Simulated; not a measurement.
Two members of one family (Series SiH3X), computed with an electronic-structure code in the gas phase. The two geometries come from different levels. Binding counts from free atoms in the multiplicity of their measured ground term, without zero-point energy. The structures are stationary points that may keep the symmetry of their start.

First: Si(SiH3)H3 (singlet, charge 0, PBE-D4/def2-TZVP geometry).

```csv
atom,x (Å),y (Å),z (Å)
Si1,-0.7591,-0.0599,-0.8923
Si2,0.7592,0.0596,0.8922
H3,0.5633,1.3312,1.6574
H4,2.1652,0.0224,0.3823
H5,0.5588,-1.0928,1.8246
H6,-0.5759,1.1068,-1.8112
H7,-2.1654,-0.0482,-0.3804
H8,-0.5461,-1.3191,-1.6726
```

| level | HOMO (eV) | LUMO (eV) | gap (eV) | binding per atom (eV) |
| --- | --- | --- | --- | --- |
| PBE-D4/def2-TZVP | -7.27 | -0.59 | 6.68 | 2.84 |
| BLYP-D4/def2-TZVP | -7.13 | -0.42 | 6.71 | 2.86 |
| r2SCANh-D4/def2-TZVP | -7.95 | -0.03 | 7.92 | 2.89 |
| BHLYP-D4/def2-TZVP | -9.42 | 1.22 | 10.63 | 2.89 |
| LC-ωPBE/def2-TZVP | -11.01 | 2.45 | 13.46 | 2.85 |

Second: Si(GeH3)H3 (singlet, charge 0, PBE0-D4/def2-TZVP geometry).

Cartesian coordinates in Å:
```
Si 1.0786 0.2972 0.4364
Ge -1.0574 -0.2917 -0.4271
H -1.4947 -1.6681 0.1015
H -1.0221 -0.3541 -1.9641
H -2.1154 0.7443 -0.0108
H 2.0702 -0.7603 0.1100
H 1.0075 0.4514 1.9128
H 1.5333 1.5813 -0.1587
```

Task: Estimate the same table for the second.

Result: 
| level | HOMO (eV) | LUMO (eV) | gap (eV) | binding per atom (eV) |
| --- | --- | --- | --- | --- |
| PBE-D4/def2-TZVP | -7.20 | -0.46 | 6.74 | 2.71 |
| BLYP-D4/def2-TZVP | -7.05 | -0.41 | 6.65 | 2.72 |
| r2SCANh-D4/def2-TZVP | -7.87 | 0.22 | 8.09 | 2.76 |
| BHLYP-D4/def2-TZVP | -9.29 | 1.16 | 10.46 | 2.75 |
| LC-ωPBE/def2-TZVP | -10.89 | 2.43 | 13.31 | 2.72 |

Time and hardware: 19 timed runs behind this (inputs of 8 atoms) took 0.65 to 6 s of wall time each (median 1.2 s), on 2 to 4 threads of Arm Neoverse V2 or Intel Xeon Platinum 8375C. For example: BLYP-D4/def2-TZVP single point (2 runs), 0.75 to 0.8 s each on 2 to 4 threads; PBE-D4/def2-TZVP relaxation, 3.9 s on 2 threads. Launch command of the longest: `dft run in.yaml --threads 4 --pin off --events-out ev --progress --plain --max-ram 3916MiB`. This isn't a like-for-like benchmark. The hosts were shared with other jobs. The program was a development build.
